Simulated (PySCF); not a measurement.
## Ionisation energy of Fm⁵⁵⁺ by level of theory

Fm⁵⁵⁺ [Kr] 4d9 (2D) → Fm⁵⁶⁺ [Kr] 4d8 (3F), as a difference of total energies. Computed with PySCF 2.14 in an uncontracted even-tempered set (18 s from 7.7 bohr⁻², ratio 2.5; 14 p from 10 bohr⁻², ratio 2.5; 8 d from 10 bohr⁻², ratio 2.5; 4 f from 49 bohr⁻², ratio 2.7; 3 g from 73 bohr⁻², ratio 2.7), with scalar relativity by spin-free X2C-1e. Correlated levels: outer shells: [Ar] 3d10 frozen; virtual orbitals above 40 to 60 times the deepest correlated orbital energy dropped. The calculations carry no spin-orbit coupling.

| method | ionisation energy (eV) |
| --- | --- |
| UHF | 3513.9 |
| LDA | 3515.5 |
| PBE | 3515.2 |
| PBE0 | 3515.5 |
| r2SCAN | 3515.1 |
| MP2 (outer shells) | 3514.5 |
| SCS-MP2 (outer shells) | 3514.3 |

Spin-orbit coupling is strong in these open shells (close to jj coupling). The scalar numbers leave it out and a first-order estimate fails, so it can dominate the gap to the real levels.

Breit and QED terms and the two-electron picture change are absent.

For comparison: 3480 ± 5 eV (theoretical estimate listed by NIST; NIST Atomic Spectra Database, ionization energies).
